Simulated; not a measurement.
Zn, 30 electrons, occupied as [Ar] 3d10 4s2. All-electron calculation, Dirac Kohn-Sham, PBE, spin-unpolarised, spherical densities, point nucleus. Program: a radial shooting solver on a logarithmic mesh with Libxc functionals.

Spin-orbit splittings of the eigenvalues, e(l+1/2) - e(l-1/2), with zeta = 2 splitting/(2l+1) and mean radii in bohr:

shell  occ.  splitting (eV)  zeta (eV)  <r> j=l-1/2  <r> j=l+1/2
2p        6           23.87      15.92       0.1959       0.1993
3p        6           3.064      2.043       0.7060       0.7168
3d       10          0.3565     0.1426       0.9064       0.9151

Timing: the calculation behind this took 0.12 s on one thread (processor not recorded).
